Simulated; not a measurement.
Reactions of BH7NPSi (`B[SiH](N)P`).

Calculated with an electronic-structure code (gas phase, PBE0-D4/def2-TZVP geometries, no zero-point term in ΔE). CCSD(T)/CBS adds triple-zeta CCSD(T) − MP2 to the extrapolated MP2 energy (def2 sets, frozen cores). This one scheme is used for every species, atoms too. DFT in def2-TZVPP. No spin–orbit coupling; open shells (•) take unrestricted orbitals. Spin–orbit coupling would lower the free atoms: a little for B, Si. For Ga outer-core shells are correlated without core-valence functions, so the limit isn't a true one: a few kJ/mol of doubt a bond, and 10 to 20 or more in all where bonds break to atoms. Scalar relativity is left out up to krypton. One conformer a species, not always the lowest. Close contacts that the SMILES don't draw, and that count in the energies: Cl···B 2.18 Å in `B[SiH](N)Cl`.

```tsv
reaction	PBE-D4 (kcal/mol)	ωB97M-V (kcal/mol)	CCSD(T)/CBS(def2) (kcal/mol)
`B[SiH](N)P` + H–F → `B[SiH](N)F` + PH₃	-19.1	-29.2	-28.2
`B[SiH](N)P` + `[SiH3]Cl` → `B[SiH](N)Cl` + `[SiH3]P`	-0.7	-1.7	-0.5
`B[SiH](N)P` + H₂ → `B[SiH2]N` + PH₃	11.8	3.7	3.8
`B[SiH](N)P` + `FBS` → `B[SiH](N)F` + `PBS`	4.3	-1.7	-3.8
`B[SiH](N)P` + `[NH2][GaH2]` → `B[NH][GaH2]` + `N[SiH2]P`	-26.8	-34.4	-33.9
`B[SiH](N)P` → B• + 7 H• + N• + P• + Si•	831.2	826.1	816.9
`B[SiH](N)P` + acetic acid → `N[SiH2]P` + `BOC(C)=O`	-19.4	-28.0	-28.2
`B[SiH](N)P` + `CCN[SiH3]` → `CCN([SiH3])P` + `B[SiH2]N`	19.2	11.3	10.9
`B[SiH](N)P` + HCl → `B[SiH](N)Cl` + PH₃	-15.4	-19.9	-17.9
`B[SiH](N)P` + `OCS` → `OCSP` + `B[SiH2]N`	9.4	4.6	4.1
```

Largest T1 diagnostic: 0.016, for `PBS`.

Wall-clock times of runs on species here (2 to 15 atoms): PBE0-D4/def2-TZVPP single point (21 runs), 0.05 to 14 s each on 2 to 4 threads, plus one NVIDIA H100 GPU for one of the runs; PBE0-D4/def2-TZVP vibrational analysis (20 runs), 0.15 s to 5 min each on 2 to 4 threads. They ran on various AMD EPYC, Arm Neoverse and Intel Xeon processors (where recorded). Some hosts and some GPUs were shared, and the program was a development build.
